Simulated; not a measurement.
**Nudged elastic band run: ClH$_{6}$OSiSn**

input.yaml

```yaml
crystal:
  periodic: [false, false, false]
  atoms:
    - { symbol: Sn, position_ang: [0.047806, -0.039252, -0.454672] }
    - { symbol: H, position_ang: [-0.006063, -0.060054, 1.265951] }
    - { symbol: H, position_ang: [1.573333, 0.039907, -1.218979] }
    - { symbol: O, position_ang: [-0.933908, 1.529099, -1.183597] }
    - { symbol: H, position_ang: [-1.86878, 1.539854, -0.933884] }
    - { symbol: Cl, position_ang: [-1.078949, -2.001717, -1.180167] }
    - { symbol: Si, position_ang: [-0.020166, -0.008228, 4.47548] }
    - { symbol: H, position_ang: [-0.764565, -1.202111, 4.973144] }
    - { symbol: H, position_ang: [1.417174, -0.057344, 4.875334] }
    - { symbol: H, position_ang: [-0.664381, 1.261246, 4.923887] }
magnetization:
  spin_polarized: true
  initial_magnetization: 1
basis:
  gaussian: { orbitals: def2-SVP }
hamiltonian:
  xc: b3lyp
neb:
  order_check: false
  images: 5
  f_tol: 0.03
  max_iterations: 60
  final_atoms:
    - { symbol: Sn, position_ang: [0.03214286, -0.06327229, -0.63212622] }
    - { symbol: H, position_ang: [0.01924744, 0.00570989, 2.85700855] }
    - { symbol: H, position_ang: [1.56654695, 0.04553438, -1.4888598] }
    - { symbol: O, position_ang: [-0.94394846, 1.55078489, -1.31623672] }
    - { symbol: H, position_ang: [-1.90799965, 1.47611198, -1.25110659] }
    - { symbol: Cl, position_ang: [-1.14718923, -1.97434832, -1.4984274] }
    - { symbol: Si, position_ang: [0.01999758, -0.00697644, 4.35118095] }
    - { symbol: H, position_ang: [-0.73528998, -1.19792182, 4.83147477] }
    - { symbol: H, position_ang: [1.42678153, -0.07187683, 4.83830428] }
    - { symbol: H, position_ang: [-0.62878804, 1.23765456, 4.85128519] }
  initial_path:
    images:
      - { positions_ang: [[0.047806, -0.039252, -0.454672], [-0.006063, -0.060054, 1.265951], [1.573333, 0.039907, -1.218979], [-0.933908, 1.529099, -1.183597], [-1.86878, 1.539854, -0.933884], [-1.078949, -2.001717, -1.180167], [-0.020166, -0.008228, 4.47548], [-0.764565, -1.202111, 4.973144], [1.417174, -0.057344, 4.875334], [-0.664381, 1.261246, 4.923887]] }
      - { positions_ang: [[0.03203872, -0.02616786, -0.3030899], [-0.004093, -0.04004504, 1.5073254], [1.59605381, 0.02655732, -1.00558061], [-0.93004985, 1.55256404, -1.00670079], [-1.87254707, 1.48283101, -0.91446528], [-1.0974697, -1.98997279, -1.05438726], [-0.01368874, -0.00550248, 4.23367803], [-0.75791044, -1.18743733, 4.72783348], [1.4027156, -0.05992409, 4.66286505], [-0.65354833, 1.24849723, 4.69501887]] }
      - { positions_ang: [[0.01627145, -0.01308372, -0.1515078], [-0.002123, -0.02003607, 1.74869979], [1.61877461, 0.01320764, -0.79218221], [-0.9261917, 1.57602907, -0.82980458], [-1.87631415, 1.42580802, -0.89504657], [-1.11599039, -1.97822858, -0.92860751], [-0.00721148, -0.00277697, 3.99187606], [-0.75125589, -1.17276366, 4.48252297], [1.3882572, -0.06250418, 4.4503961], [-0.64271565, 1.23574845, 4.46615074]] }
      - { positions_ang: [[0.00050417, 4.2e-07, 7.43e-05], [-0.000153, -2.711e-05, 1.99007419], [1.64149542, -0.00014204, -0.57878382], [-0.92233356, 1.59949411, -0.65290836], [-1.88008122, 1.36878502, -0.87562785], [-1.13451109, -1.96648437, -0.80282777], [-0.00073421, -5.145e-05, 3.7500741], [-0.74460133, -1.15809, 4.23721245], [1.3737988, -0.06508427, 4.23792714], [-0.63188298, 1.22299968, 4.23728261]] }
      - { positions_ang: [[0.0110504, -0.02109048, -0.21065921], [0.00631381, 0.00188522, 2.27905231], [1.61651259, 0.01508343, -0.88214248], [-0.92953853, 1.5832577, -0.87401781], [-1.88938736, 1.40456068, -1.00078743], [-1.13873714, -1.96910569, -1.03469431], [0.00617638, -0.00235978, 3.95044305], [-0.74149755, -1.17136727, 4.43529989], [1.39145971, -0.06734845, 4.43805285], [-0.63085133, 1.22788464, 4.44195014]] }
      - { positions_ang: [[0.02159663, -0.04218138, -0.42139271], [0.01278062, 0.00379755, 2.56803043], [1.59152977, 0.03030891, -1.18550114], [-0.93674349, 1.5670213, -1.09512727], [-1.89869351, 1.44033633, -1.12594701], [-1.14296318, -1.97172701, -1.26656085], [0.01308698, -0.00466811, 4.150812], [-0.73839376, -1.18464455, 4.63338733], [1.40912062, -0.06961264, 4.63817857], [-0.62981969, 1.2327696, 4.64661766]] }
      - { positions_ang: [[0.03214286, -0.06327229, -0.63212622], [0.01924744, 0.00570989, 2.85700855], [1.56654695, 0.04553438, -1.4888598], [-0.94394846, 1.55078489, -1.31623672], [-1.90799965, 1.47611198, -1.25110659], [-1.14718923, -1.97434832, -1.4984274], [0.01999758, -0.00697644, 4.35118095], [-0.73528998, -1.19792182, 4.83147477], [1.42678153, -0.07187683, 4.83830428], [-0.62878804, 1.23765456, 4.85128519]] }
```

Launched with:

```bash
$ dft run input.yaml --threads 4 --pin off --max-ram 5120MiB --backend cpu --events-out ev --progress --plain --runs-dir out
```

Output, in part (warnings, iteration lines, the closing report on the highest movable image, with atoms numbered from 0):

```
NEB end point (image 0): max|allowed force component| = 7.334e-3 eV/Å (the criterion of neb.relax_end_points is 1.000e-2)
NEB end point (image 6): max|allowed force component| = 5.882e-3 eV/Å (the criterion of neb.relax_end_points is 1.000e-2)
NEB iter   1: max|band force component| = 2.208e0 eV/Å  barrier→ = 0.0528 eV  barrier← = 1.0689 eV  Δτ_max = 0.1990 Å  (208 SCF iters)
NEB iter   2: max|band force component| = 1.215e0 eV/Å  barrier→ = 0.0429 eV  barrier← = 1.0591 eV  Δτ_max = 0.1791 Å  (162 SCF iters)
NEB iter   3: max|band force component| = 3.928e-1 eV/Å  barrier→ = 0.0045 eV  barrier← = 1.0207 eV  CI = image 1  Δτ_max = 0.2000 Å  (158 SCF iters)
NEB iter   4: max|band force component| = 1.850e0 eV/Å  barrier→ = 0.0048 eV  barrier← = 1.0210 eV  CI = image 1  Δτ_max = 0.0998 Å  (163 SCF iters)
NEB iter   5: max|band force component| = 6.135e-1 eV/Å  barrier→ = 0.0051 eV  barrier← = 1.0213 eV  CI = image 1  Δτ_max = 0.0423 Å  (158 SCF iters)
NEB iter   6: max|band force component| = 1.019e-1 eV/Å  barrier→ = 0.0053 eV  barrier← = 1.0215 eV  CI = image 1  Δτ_max = 0.0475 Å  (148 SCF iters)
NEB iter   7: max|band force component| = 1.341e-1 eV/Å  barrier→ = 0.0052 eV  barrier← = 1.0214 eV  CI = image 1  Δτ_max = 0.0227 Å  (155 SCF iters)
NEB iter   8: max|band force component| = 3.711e-2 eV/Å  barrier→ = 0.0051 eV  barrier← = 1.0213 eV  CI = image 1  Δτ_max = 0.0237 Å  (146 SCF iters)
NEB iter   9: max|band force component| = 3.851e-2 eV/Å  barrier→ = 0.0051 eV  barrier← = 1.0213 eV  CI = image 1  Δτ_max = 0.0119 Å  (153 SCF iters)
NEB iter  10: max|band force component| = 1.798e-2 eV/Å  barrier→ = 0.0051 eV  barrier← = 1.0212 eV  CI = image 1  Δτ_max = 0.0000 Å  (297 SCF iters)
Total energy: -28370.54659414 eV, -1042.5983570874 hartree
Atom 0 at     0.053128    -0.043185    -0.235645 Å, force    -0.000110     0.007711     0.002517 eV/Å
Atom 1 at    -0.019807    -0.054931     1.507216 Å, force     0.000880    -0.000456    -0.000766 eV/Å
Atom 2 at     1.589458     0.031659    -0.986315 Å, force    -0.000572    -0.001721    -0.003225 eV/Å
Atom 3 at    -0.915392     1.526088    -0.985883 Å, force    -0.014524    -0.006642     0.005497 eV/Å
Atom 4 at    -1.856571     1.532480    -0.758889 Å, force     0.014949     0.001681    -0.006156 eV/Å
Atom 5 at    -1.065782    -2.008888    -0.974307 Å, force     0.000575     0.001383     0.001079 eV/Å
Atom 6 at    -0.029498    -0.002073     4.158804 Å, force    -0.000729    -0.000990    -0.001169 eV/Å
Atom 7 at    -0.776824    -1.197559     4.645486 Å, force    -0.000479    -0.000957     0.001869 eV/Å
Atom 8 at     1.403326    -0.048420     4.572803 Å, force     0.000488    -0.000228     0.000236 eV/Å
Atom 9 at    -0.680537     1.266228     4.599228 Å, force    -0.000479     0.000220     0.000120 eV/Å
Dipole moment:     0.107605     0.152484     0.412520 e Å
```

It converged. The top lies less than 8 meV above the higher end, about what the thresholds resolve: that end is a shoulder or a very shallow well. A vibrational analysis at the climbing image gives one clearly imaginary mode, 45i cm⁻¹: a first-order saddle point.

Final band (atoms are numbered from 1 in the order of the input):

```csv
image,path coordinate (Å),energy (kJ/mol),Sn1–H2 (Å),H2–Si7 (Å)
0,0.00,0.0,1.72,3.21
1,0.82,0.5,1.74,2.65
2,1.32,-5.2,2.02,2.07
3,1.81,-87.1,2.54,1.55
4,2.31,-95.7,2.91,1.50
5,2.81,-97.7,3.20,1.50
6,3.30,-98.0,3.49,1.49
```

Time of the run: 2.6 min on 4 threads of Arm Neoverse V1 (shared host), peak memory 0.38 GiB.
